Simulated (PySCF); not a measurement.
Intended: C2H6MgSe (SMILES C[CH2][Mg][SeH]), singlet, geometry from GFN2-xTB (such geometries of metal compounds can be far from the true shape), PySCF with CASSCF(8,7)/6-31G.

Here is a job for PySCF.
```python
from pyscf import gto, scf, mcscf
import numpy

mol = gto.Mole()
mol.atom = '''
    Mg    0.184425   -1.134845    0.712109
    C    -0.685928   -2.405562   -0.723145
    C    -1.172034   -1.426807   -1.780072
    H    -1.526110   -2.987649   -0.337587
    H     0.037251   -3.098333   -1.160993
    H    -0.340704   -0.829842   -2.172056
    H    -1.919302   -0.741978   -1.364257
    H    -1.631604   -1.948670   -2.623379
    Se    0.388564    1.308274    0.370728
    H     1.103977    1.737526    1.527531
'''
mol.basis = '6-31g'
mol.charge = 0
mol.spin = 0
mol.verbose = 4
mol.build()

mf = scf.RHF(mol)
mf.kernel()
mc = mcscf.CASSCF(mf, 71, 8)
mc.fix_spin_(ss=0.0)
mc.kernel()
occ = numpy.linalg.eigvalsh(mc.fcisolver.make_rdm1(mc.ci, mc.ncas, mc.nelecas))[::-1]
ss = mc.fcisolver.spin_square(mc.ci, mc.ncas, mc.nelecas)[0]
print('natural occupations', occ.round(4), ' <S^2>', round(ss, 4))
```

Output, abridged:

```
damping factor = 0
level_shift factor = 0
DIIS = <class 'pyscf.scf.diis.CDIIS'>
diis_start_cycle = 1
diis_space = 8
diis_damp = 0
SCF conv_tol = 1e-09
SCF conv_tol_grad = None
SCF max_cycles = 50
direct_scf = True
direct_scf_tol = 1e-13
Set gradient conv threshold to 3.16228e-05
Initial guess from minao.
init E= -2677.64420256596
  HOMO = -0.241236497770055  LUMO = -0.0508949553704738  gap/eV = 5.17946
cycle= 1 E= -2678.22734960779  delta_E= -0.583  |g|= 0.335  |ddm|= 2.59
  HOMO = -0.286060772921746  LUMO = -0.00918952482994051  gap/eV = 7.53405
cycle= 2 E= -2678.27184563821  delta_E= -0.0445  |g|= 0.149  |ddm|= 0.753
  HOMO = -0.323874690976648  LUMO = -0.00244258199151748  gap/eV = 8.74661
cycle= 3 E= -2678.27637434755  delta_E= -0.00453  |g|= 0.0377  |ddm|= 0.186
  HOMO = -0.326230028984635  LUMO = -0.00025596688563212  gap/eV = 8.87021
cycle= 4 E= -2678.27713325565  delta_E= -0.000759  |g|= 0.00812  |ddm|= 0.0952
  HOMO = -0.323938934366467  LUMO = -0.000883072469944679  gap/eV = 8.79080
cycle= 5 E= -2678.27720836675  delta_E= -7.51e-05  |g|= 0.00256  |ddm|= 0.0322
  HOMO = -0.324605991555266  LUMO = -0.00127592783350394  gap/eV = 8.79826
cycle= 6 E= -2678.27721799473  delta_E= -9.63e-06  |g|= 0.000984  |ddm|= 0.0114
  HOMO = -0.324653135803291  LUMO = -0.00134697831799091  gap/eV = 8.79761
cycle= 7 E= -2678.27721887909  delta_E= -8.84e-07  |g|= 0.000322  |ddm|= 0.00281
  HOMO = -0.324649236176722  LUMO = -0.00138331418088455  gap/eV = 8.79651
cycle= 8 E= -2678.27721902698  delta_E= -1.48e-07  |g|= 0.000111  |ddm|= 0.00117
  HOMO = -0.324683018999173  LUMO = -0.00138907402710586  gap/eV = 8.79728
cycle= 9 E= -2678.2772190439  delta_E= -1.69e-08  |g|= 2.66e-05  |ddm|= 0.000473
  HOMO = -0.324690041275153  LUMO = -0.00138962185953151  gap/eV = 8.79745
cycle= 10 E= -2678.27721904504  delta_E= -1.15e-09  |g|= 9.5e-06  |ddm|= 0.000128
  HOMO = -0.324690157381879  LUMO = -0.00138938508430275  gap/eV = 8.79746
cycle= 11 E= -2678.27721904513  delta_E= -8.46e-11  |g|= 2.85e-06  |ddm|= 3.22e-05
  HOMO = -0.324690674073728  LUMO = -0.00138926153950969  gap/eV = 8.79748
Extra cycle  E= -2678.27721904514  delta_E= -8.19e-12  |g|= 1.34e-06  |ddm|= 7.75e-06
converged SCF energy = -2678.27721904514
Traceback (most recent call last):
  File "input.py", line 27, in <module>
  File "site-packages/pyscf/mcscf/mc1step.py", line 870, in kernel
  File "site-packages/pyscf/mcscf/casci.py", line 878, in check_sanity
AssertionError
```

### Question
Find the mistake and give the fix.

### Answer
The active space reaches past the basis. The run stops with an error: `AssertionError`. Mend: 7 orbitals.
```diff
 mf.kernel()
-mc = mcscf.CASSCF(mf, 71, 8)
+mc = mcscf.CASSCF(mf, 7, 8)
 mc.fix_spin_(ss=0.0)
```
The mended run converges to -2678.31082 Eh.
